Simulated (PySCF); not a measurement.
Ligand exchange on a metal centre used in film growth or etching (Mo OH-CH3). All species are isolated molecules in the gas phase. One relaxed conformer stands for each flexible species; it need not be the lowest.

Method: PBE-D3(BJ)/def2-TZVP // BP86-D3(BJ)/def2-SVP (PySCF). 

```
species                                      HOMO–LUMO gap (eV)  mean distance from the central atom to its bonded neighbours (Å)
-------------------------------------------  ------------------  ----------------------------------------------------------------
0 of 6 OH replaced by CH3 ([Mo(OH)6])                         …                                                             1.927
1 of 6 OH replaced by CH3 ([Mo(OH)5(CH3)])                 2.89                                                                 …
2 of 6 OH replaced by CH3                                  2.24                                                             2.011
3 of 6 OH replaced by CH3 ([Mo(OH)3(CH3)3])                   …                                                             2.047
4 of 6 OH replaced by CH3                                  3.01                                                             2.086
5 of 6 OH replaced by CH3 ([Mo(OH)(CH3)5])                 2.94                                                             2.122
```

**Question.** Fill in the missing entries.

**Answer.** 
- 0 of 6 OH replaced by CH3 ([Mo(OH)6]), HOMO–LUMO gap (eV): 2.92
- 1 of 6 OH replaced by CH3 ([Mo(OH)5(CH3)]), mean distance from the central atom to its bonded neighbours (Å): 1.970
- 3 of 6 OH replaced by CH3 ([Mo(OH)3(CH3)3]), HOMO–LUMO gap (eV): 2.50
